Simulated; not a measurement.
Reactions of BrH5OSi2 (`O[SiH2][SiH2]Br`).

Gas-phase electronic energies from the program, PBE0-D4/def2-TZVP geometries. CCSD(T)/CBS adds triple-zeta CCSD(T) − MP2 to the extrapolated MP2 energy (def2 sets, frozen cores). This one scheme is used for every species, atoms too. DFT in def2-TZVPP. Open shells (•) are unrestricted, without spin–orbit coupling. Spin–orbit coupling would lower the free atoms: a little for O, Si; clearly for Br. For Br outer-core shells are correlated without core-valence functions, so the limit isn't a true one: a few kJ/mol of doubt a bond, and 10 to 20 or more in all where bonds break to atoms. Scalar relativity is left out up to krypton. Each species was taken in one conformer, which may not be the lowest.

```tsv
reaction	PBE0-D4 (kcal/mol)	CCSD/CBS(def2) (kcal/mol)	CCSD(T)/CBS(def2) (kcal/mol)
`O[SiH2][SiH2]Br` + `C[SiH2]O` → `C[SiH](O)[SiH2]O` + `[SiH3]Br`	2.2	2.3	2.4
`O[SiH2][SiH2]Br` + H₂ → `[SiH3][SiH2]Br` + H₂O	12.9	13.4	14.0
`O[SiH2][SiH2]Br` + `OBF` → `O[SiH2]OBF` + `[SiH3]Br`	-22.0	-27.4	-26.5
`O[SiH2][SiH2]Br` + `[NH2][ZnH]` → `O[SiH2][NH][ZnH]` + `[SiH3]Br`	-19.0	-23.2	-22.7
`O[SiH2][SiH2]Br` + CH₄ → `C[SiH2][SiH2]Br` + H₂O	19.2	20.5	20.1
`O[SiH2][SiH2]Br` + `N[SiH3]` → `[SiH3]N[SiH2]Br` + silanol	-14.3	-18.3	-18.0
`O[SiH2][SiH2]Br` + silanol → `O[SiH2][SiH2]O[SiH3]` + HBr	1.4	-0.2	0.0
`O[SiH2][SiH2]Br` → Br• + 5 H• + O• + 2 Si•	664.4	669.4	677.8
`O[SiH2][SiH2]Br` + `C=N` → `C=N[SiH2][SiH2]O` + HBr	15.0	15.6	15.2
`O[SiH2][SiH2]Br` → `O[SiH]` + `[SiH3]Br`	47.5	42.6	43.2
```

Largest T1 diagnostic: 0.016, for `O[SiH]`.

Wall-clock times of runs on species here (2 to 13 atoms): PBE0-D4/def2-TZVPP single point (21 runs), 0.05 to 4.9 s each; CCSD(T)/def2-TZVPP single point (19 runs), 0.1 s to 6 min each; PBE0-D4/def2-TZVP relaxation (21 runs), 0.15 s to 3.7 min each; PBE0-D4/def2-TZVP vibrational analysis (18 runs), 0.15 s to 4 min each. They ran on 2 to 4 threads of various AMD EPYC, Arm Neoverse and Intel Xeon processors (where recorded). Some hosts were shared, so the times are rough. The program was a development build.
